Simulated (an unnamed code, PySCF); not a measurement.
C3H5ClOSi, SMILES [Si@H]1(Cl)COC=C1. Atoms are numbered in the order given.

```xyz
11

Cl    -1.9390    -0.7380     0.6885
Si    -0.3543    -0.2805    -0.5968
C      1.2798    -0.9542    -0.0990
C      2.0485     0.0951     0.2737
O      1.6194     1.3694     0.2092
C      0.2895     1.5043    -0.3424
H     -0.8638    -0.5640    -1.9618
H      1.6542    -1.9744    -0.0211
H      3.0714     0.0361     0.6606
H     -0.3092     2.1080     0.3561
H      0.3737     2.0613    -1.2906
```
Charge 0, spin multiplicity 1.

The structure is a stationary point at B3LYP-D3(BJ)/def2-SVP. The structure was generated by enumeration; whether it is a known compound was not checked. The values are those of a single conformer.

Two levels are set side by side: PBE-D3(BJ)/def2-SVP (unnamed code) and B3LYP-D3(BJ)/def2-SVP (unnamed code). Each level has its own optimised geometry; the coordinates shown are those of the second. Frequencies come from the Hessian of PySCF at each geometry. Differences are taken from unrounded values.

| quantity | B3LYP-D3(BJ) | PBE-D3(BJ) | PBE-D3(BJ) minus B3LYP-D3(BJ) |
|---|---|---|---|
| mean bond length (Å) | 1.442 | 1.449 | 0.008 |
| bond Cl1–Si2 (Å) | 2.091 | 2.097 | 0.006 |
| bond Si2–C3 (Å) | 1.836 | 1.841 | 0.005 |
| bond Si2–C6 (Å) | 1.914 | 1.921 | 0.007 |
| bond C3–C4 (Å) | 1.353 | 1.363 | 0.010 |
| bond C4–O5 (Å) | 1.346 | 1.351 | 0.005 |
| bond O5–C6 (Å) | 1.446 | 1.451 | 0.005 |
| bond Si2–H7 (Å) | 1.484 | 1.499 | 0.015 |
| bond C3–H8 (Å) | 1.089 | 1.097 | 0.008 |
| bond C4–H9 (Å) | 1.095 | 1.104 | 0.009 |
| bond C6–H10 (Å) | 1.100 | 1.109 | 0.008 |
| bond C6–H11 (Å) | 1.103 | 1.111 | 0.008 |
| highest harmonic wavenumber (cm⁻¹) | 3237 | 3179 | -57 |
| mean harmonic wavenumber (cm⁻¹) | 1227 | 1191 | -35 |
| zero-point energy (kcal/mol) | 47.35 | 45.99 | -1.37 |

Exact exchange shortens and stiffens bonds; PBE has none. Differences between two approximate levels are no errors against the true value.
